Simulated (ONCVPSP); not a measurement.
## Building the ONCV potential for berkelium (Bk) (LDA (Perdew-Zunger), scalar-relativistic).

The input file (ONCVPSP 4.0.1):

```
# ATOM AND REFERENCE CONFIGURATION
# atsym  z   nc   nv     iexc    psfile
  Bk 97.00   13    3        3      upf
#
#   n    l    f
    1    0    2.00
    2    0    2.00
    2    1    6.00
    3    0    2.00
    3    1    6.00
    3    2   10.00
    4    0    2.00
    4    1    6.00
    4    2   10.00
    4    3   14.00
    5    0    2.00
    5    1    6.00
    5    2   10.00
    5    3    8.00
    6    0    2.00
    6    1    6.00
#
# PSEUDOPOTENTIAL AND OPTIMIZATION
# lmax
    3
#
#   l,   rc,      ep,       ncon, nbas, qcut
    0    1.40    0.00    5    9    5.80
    1    2.35    0.00    4    8    5.10
    2    2.55    0.17    3    8    3.70
    3    1.50    0.00    5   10    9.40
#
# LOCAL POTENTIAL
# lloc, lpopt,  rc(5),   dvloc0
    4    5    0.90    0.00
#
# VANDERBILT-KLEINMAN-BYLANDER PROJECTORs
# l, nproj, debl
    0    3    2.60
    1    2    0.70
    2    1    2.40
    3    2    0.80
#
# MODEL CORE CHARGE
# icmod, fcfact, rcfact
    3    2.75    1.50
#
# LOG DERIVATIVE ANALYSIS
# epsh1, epsh2, depsh
   -5.00    5.00    0.04
#
# OUTPUT GRID
# rlmax, drl
    6.00    0.01
#
# TEST CONFIGURATIONS
# ncnf
    4
# nvcnf
#   n    l    f
    4
    5    3    9.00
    6    0    2.00
    6    1    6.00
    7    0    2.00
#
    4
    5    3    9.00
    6    0    2.00
    6    1    6.00
    7    0    1.00
#
    3
    5    3    9.00
    6    0    2.00
    6    1    6.00
#
    5
    5    3    9.00
    6    0    2.00
    6    1    6.00
    6    2    1.00
    7    0    1.00
#
```

Command:

```bash
oncvpsp.x < Bk.dat > Bk.out
```

Output (shortened: citation, most of the input echo, consistency checks and plot data are left out):

```
[... start of the log left out ...]
    5    1    6.00    -1.0359574E+01
    5    2   10.00    -5.5420870E+00
    5    3    8.00    -1.1778463E+00
    6    0    2.00    -3.0430088E+00
    6    1    6.00    -1.8685666E+00

Reference configufation results
  iterations    24
  all-electron total energy (Ha)   -3.20602011D+04

Begin loop to  construct optimized pseudo wave functions
and semi-local pseudopoentials for all angular momenta

WARNING wellstate: negative energy specified for n= 7 l=  0
WARNING scattering state with energy  0.25000000
WARNING will be used for the first projector

   Wellstate for l =  0  n =  8
     eigenvalue =   0.2500
     asymptotic potential =   0.7500
     half-point radius =  2.8057

   Wellstate for l =  0  n =  9
     eigenvalue =   2.8500
     asymptotic potential =   3.3500
     half-point radius =  2.8346

Calculating optimized projector #   1

 for l=   0

    Fraction of norm inside rc  0.616221
    Optimizing pswf for qcut=   5.79 a_B^-1,  ecut=  16.76 Ha
    Residual kinetic energy error=  2.89D-03 Ha
 ERROR pspot:  first pseudo wave function has node,          program will stop
 ERROR pspot: try changing psp parameters for this l
```

The run stopped because the optimised pseudo-wave of the first projector has a node, so the radial equation cannot be inverted for a potential.

The run took about 0.34 s on one core of a shared server CPU.
